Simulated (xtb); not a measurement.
xtb input (GFN1-xTB):

```bash
xtb mol.xyz --gfn 1 --sp --chrg 0 --uhf 1
```
mol.xyz:
```
4

Ge    -0.08275598     0.53781547     0.33165785
Cl     1.82797786    -0.31650379    -0.26015654
Cl    -1.66244819    -0.72097814    -0.47520065
H     -0.16581297     0.42709784     1.88802085
```

Output:

```
-----------------------------------------------------------
     |                   =====================                   |
     |                           x T B                           |
     |                   =====================                   |
     |                         S. Grimme                         |
     |          Mulliken Center for Theoretical Chemistry        |
     |                    University of Bonn                     |
      -----------------------------------------------------------

   xtb is free software: you can redistribute it and/or modify it under
   the terms of the GNU Lesser General Public License as published by
   the Free Software Foundation, either version 3 of the License, or
   (at your option) any later version.

   xtb is distributed in the hope that it will be useful,
   but WITHOUT ANY WARRANTY; without even the implied warranty of
   MERCHANTABILITY or FITNESS FOR A PARTICULAR PURPOSE.  See the
   GNU Lesser General Public License for more details.

   Cite this work as:
   * C. Bannwarth, E. Caldeweyher, S. Ehlert, A. Hansen, P. Pracht,
     J. Seibert, S. Spicher, S. Grimme, WIREs Comput. Mol. Sci., 2020, 11,
     e01493. DOI: 10.1002/wcms.1493

   for GFN2-xTB:
   * C. Bannwarth, S. Ehlert and S. Grimme., J. Chem. Theory Comput., 2019,
     15, 1652-1671. DOI: 10.1021/acs.jctc.8b01176
   for GFN1-xTB:
   * S. Grimme, C. Bannwarth, P. Shushkov, J. Chem. Theory Comput., 2017,
     13, 1989-2009. DOI: 10.1021/acs.jctc.7b00118
   for GFN0-xTB:
   * P. Pracht, E. Caldeweyher, S. Ehlert, S. Grimme, ChemRxiv, 2019, preprint.
     DOI: 10.26434/chemrxiv.8326202.v1
   for GFN-FF:
   * S. Spicher and S. Grimme, Angew. Chem. Int. Ed., 2020, 59, 15665-15673.
     DOI: 10.1002/anie.202004239

   for ALPB and GBSA implicit solvation:
   * S. Ehlert, M. Stahn, S. Spicher, S. Grimme, J. Chem. Theory Comput.,
     2021, 17, 4250-4261. DOI: 10.1021/acs.jctc.1c00471

   for ddCOSMO and CPCM-X implicit solvation:
   * M. Stahn, S. Ehlert, S. Grimme, J. Phys. Chem. A,
     2023, XX, XXXX-XXXX. DOI: 10.1021/acs.jpca.3c04382

   for DFT-D4:
   * E. Caldeweyher, C. Bannwarth and S. Grimme, J. Chem. Phys., 2017,
     147, 034112. DOI: 10.1063/1.4993215
   * E. Caldeweyher, S. Ehlert, A. Hansen, H. Neugebauer, S. Spicher,
     C. Bannwarth and S. Grimme, J. Chem. Phys., 2019, 150, 154122.
     DOI: 10.1063/1.5090222
   * E. Caldeweyher, J.-M. Mewes, S. Ehlert and S. Grimme, Phys. Chem. Chem. Phys.
     2020, 22, 8499-8512. DOI: 10.1039/D0CP00502A

   for sTDA-xTB:
   * S. Grimme and C. Bannwarth, J. Chem. Phys., 2016, 145, 054103.
     DOI: 10.1063/1.4959605

   in the mass-spec context:
   * V. Asgeirsson, C. Bauer and S. Grimme, Chem. Sci., 2017, 8, 4879.
     DOI: 10.1039/c7sc00601b
   * J. Koopman and S. Grimme, ACS Omega 2019, 4, 12, 15120-15133.
     DOI: 10.1021/acsomega.9b02011

   for metadynamics refer to:
   * S. Grimme, J. Chem. Theory Comput., 2019, 155, 2847-2862
     DOI: 10.1021/acs.jctc.9b00143

   for SPH calculations refer to:
   * S. Spicher and S. Grimme, J. Chem. Theory Comput., 2021, 17, 1701-1714
     DOI: 10.1021/acs.jctc.0c01306

   for ONIOM refer to:
   * C. Plett, A. Katbashev, S. Ehlert, S. Grimme, M. Bursch,
     Phys. Chem. Chem. Phys., 2023, 25, 17860-17868. DOI: 10.1039/D3CP02178E

   for DIPRO refer to:
   * J. Kohn, N. Gildemeister, S. Grimme, D. Fazzi, A. Hansen,
     J. Chem. Phys., 2023, just accepted.

   for PTB refer to:
   * S. Grimme, M. Mueller, A. Hansen, J. Chem. Phys., 2023, 158, 124111.
     DOI: 10.1063/5.0137838

   with help from (in alphabetical order)
   P. Atkinson, C. Bannwarth, F. Bohle, G. Brandenburg, E. Caldeweyher
   M. Checinski, S. Dohm, S. Ehlert, S. Ehrlich, I. Gerasimov, C. Hölzer
   A. Katbashev, J. Kohn, J. Koopman, C. Lavigne, S. Lehtola, F. März, M. Müller,
   F. Musil, H. Neugebauer, J. Pisarek, C. Plett, P. Pracht, F. Pultar,
   J. Seibert, P. Shushkov, S. Spicher, M. Stahn, M. Steiner, T. Strunk,
   J. Stückrath, T. Rose, and J. Unsleber

   ID    Z sym.   atoms
    1   32 Ge     1
    2   17 Cl     2, 3
    3    1 H      4

           -------------------------------------------------
          |                Calculation Setup                |
           -------------------------------------------------

           -------------------------------------------------
          |                 G F N 1 - x T B                 |
           -------------------------------------------------

        Reference                      10.1021/acs.jctc.7b00118
      * Hamiltonian:
        H0-scaling (s, p, d)           1.850000    2.250000    2.000000
        zeta-weighting                 0.000000
      * Dispersion:
        s8                             2.400000
        a1                             0.630000
        a2                             5.000000
        s9                             0.000000
      * Repulsion:
        kExp                           1.500000
        rExp                           1.000000
      * Coulomb:
        alpha                          2.000000
        third order                    atomic
        anisotropic                    false
      * Halogen bond correction:
        rad-scale                      1.300000
        damping                        0.440000

          ...................................................
          :                      SETUP                      :
          :.................................................:
          :  # basis functions                  32          :
          :  # atomic orbitals                  29          :
          :  # shells                           11          :
          :  # electrons                        19          :
          :  # halogen bonds                     0          :
          :  max. iterations                   250          :
          :  Hamiltonian                  GFN1-xTB          :
          :  restarted?                      false          :
          :  GBSA solvation                  false          :
          :  PC potential                    false          :
          :  electronic temp.          300.0000000     K    :
          :  accuracy                    1.0000000          :
          :  -> integral cutoff          0.2500000E+02      :
          :  -> integral neglect         0.1000000E-07      :
          :  -> SCF convergence          0.1000000E-05 Eh   :
          :  -> wf. convergence          0.2000000E-04 e    :
          :  Broyden damping             0.4000000          :
          :  net charge                          0          :
          :  unpaired electrons                  1          :
          ...................................................

 iter      E             dE          RMSdq      gap      omega  full diag
   1    -10.7609969 -0.107610E+02  0.420E+00    4.76       0.0  T
   2    -10.7656444 -0.464747E-02  0.252E+00    4.74       1.0  T
   3    -10.7549434  0.107009E-01  0.177E+00    4.63       1.0  T
   4    -10.7756063 -0.206629E-01  0.278E-01    4.71       1.0  T
   5    -10.7758726 -0.266257E-03  0.201E-02    4.72       2.5  T
   6    -10.7758729 -0.371684E-06  0.118E-02    4.72       4.2  T
   7    -10.7758733 -0.353951E-06  0.113E-03    4.72      44.3  T
   8    -10.7758733 -0.449162E-08  0.774E-05    4.72     645.7  T
   9    -10.7758733 -0.113936E-10  0.324E-06    4.72   15434.0  T

   *** convergence criteria satisfied after 9 iterations ***

         #    Occupation            Energy/Eh            Energy/eV
      -------------------------------------------------------------
         1        2.0000           -0.9002531             -24.4971
       ...           ...                  ...                  ...
         4        2.0000           -0.4981222             -13.5546
         5        2.0000           -0.4969008             -13.5214
         6        2.0000           -0.4853053             -13.2058
         7        2.0000           -0.4765689             -12.9681
         8        2.0000           -0.4648498             -12.6492
         9        2.0000           -0.4635121             -12.6128
        10        1.0000           -0.3641077              -9.9079 (HOMO)
        11                         -0.1907474              -5.1905 (LUMO)
        12                         -0.1587248              -4.3191
        13                         -0.1524339              -4.1479
        14                         -0.1156230              -3.1463
        15                         -0.0923674              -2.5134
       ...                                ...                  ...
        29                          0.3657709               9.9531
      -------------------------------------------------------------
                  HL-Gap            0.1733603 Eh            4.7174 eV
             Fermi-level           -0.3456187 Eh           -9.4048 eV

 SCC (total)                   0 d,  0 h,  0 min,  0.005 sec
 SCC setup                      ...        0 min,  0.000 sec (  1.974%)
 Dispersion                     ...        0 min,  0.000 sec (  0.677%)
 classical contributions        ...        0 min,  0.000 sec (  0.456%)
 integral evaluation            ...        0 min,  0.001 sec ( 26.828%)
 iterations                     ...        0 min,  0.002 sec ( 32.368%)
 molecular gradient             ...        0 min,  0.002 sec ( 34.311%)
 printout                       ...        0 min,  0.000 sec (  3.169%)

         :::::::::::::::::::::::::::::::::::::::::::::::::::::
         ::                     SUMMARY                     ::
         :::::::::::::::::::::::::::::::::::::::::::::::::::::
         :: total energy             -10.764701621365 Eh    ::
         :: gradient norm              0.024691975844 Eh/a0 ::
         :: HOMO-LUMO gap              4.717374330671 eV    ::
         ::.................................................::
         :: SCC energy               -10.775873285794 Eh    ::
         :: -> electrostatic           0.005591036671 Eh    ::
         :: repulsion energy           0.012560876631 Eh    ::
         :: dispersion energy         -0.001389212202 Eh    ::
         :: halogen bond corr.         0.000000000000 Eh    ::
         :: add. restraining           0.000000000000 Eh    ::
         :: total charge              -0.000000000000 e     ::
         :::::::::::::::::::::::::::::::::::::::::::::::::::::

           -------------------------------------------------
          |                Property Printout                |
           -------------------------------------------------

    * Orbital Energies and Occupations

         #    Occupation            Energy/Eh            Energy/eV
      -------------------------------------------------------------
         1        2.0000           -0.9002531             -24.4971
         2        2.0000           -0.9002104             -24.4960
         3        2.0000           -0.5928171             -16.1314
         4        2.0000           -0.4981222             -13.5546
         5        2.0000           -0.4969008             -13.5214
         6        2.0000           -0.4853053             -13.2058
         7        2.0000           -0.4765689             -12.9681
         8        2.0000           -0.4648498             -12.6492
         9        2.0000           -0.4635121             -12.6128
        10        1.0000           -0.3641077              -9.9079 (HOMO)
        11                         -0.1907474              -5.1905 (LUMO)
        12                         -0.1587248              -4.3191
        13                         -0.1524339              -4.1479
        14                         -0.1156230              -3.1463
        15                         -0.0923674              -2.5134
        16                         -0.0743128              -2.0222
        17                         -0.0531765              -1.4470
Note: The following floating-point exceptions are signalling: IEEE_DENORMAL
normal termination of xtb
        18                         -0.0385183              -1.0481
        19                         -0.0358561              -0.9757
        20                         -0.0345280              -0.9396
        21                         -0.0339245              -0.9231
       ...                                ...                  ...
        29                          0.3657709               9.9531
      -------------------------------------------------------------
                  HL-Gap            0.1733603 Eh            4.7174 eV
             Fermi-level           -0.3456187 Eh           -9.4048 eV

  Mulliken/CM5 charges         n(s)   n(p)   n(d)
     1Ge    0.33239  0.25317   1.448  1.668  0.552
     2Cl   -0.14010 -0.12882   1.943  5.201 -0.003
     3Cl   -0.14010 -0.12882   1.943  5.201 -0.003
     4H    -0.05219  0.00447   1.052  0.000  0.000

Wiberg/Mayer (AO) data.
largest (>0.10) Wiberg bond orders for each atom

 ---------------------------------------------------------------------------
     #   Z sym  total        # sym  WBO       # sym  WBO       # sym  WBO
 ---------------------------------------------------------------------------
     1  32 Ge   3.516 --     3 Cl   1.297     2 Cl   1.297     4 H    0.922
     2  17 Cl   1.384 --     1 Ge   1.297
     3  17 Cl   1.384 --     1 Ge   1.297
     4   1 H    1.000 --     1 Ge   0.922
 ---------------------------------------------------------------------------

Topologies differ in total number of bonds
Writing topology from bond orders to xtbtopo.mol

 dipole moment from electron density (au)
     X       Y       Z
  -0.1193   0.8023   0.4267  total (Debye):    2.329

           -------------------------------------------------
          | TOTAL ENERGY              -10.764701621365 Eh   |
          | GRADIENT NORM               0.024691975844 Eh/α |
          | HOMO-LUMO GAP               4.717374330671 eV   |
           -------------------------------------------------

------------------------------------------------------------------------
------------------------------------------------------------------------
 total:
 SCF:
```
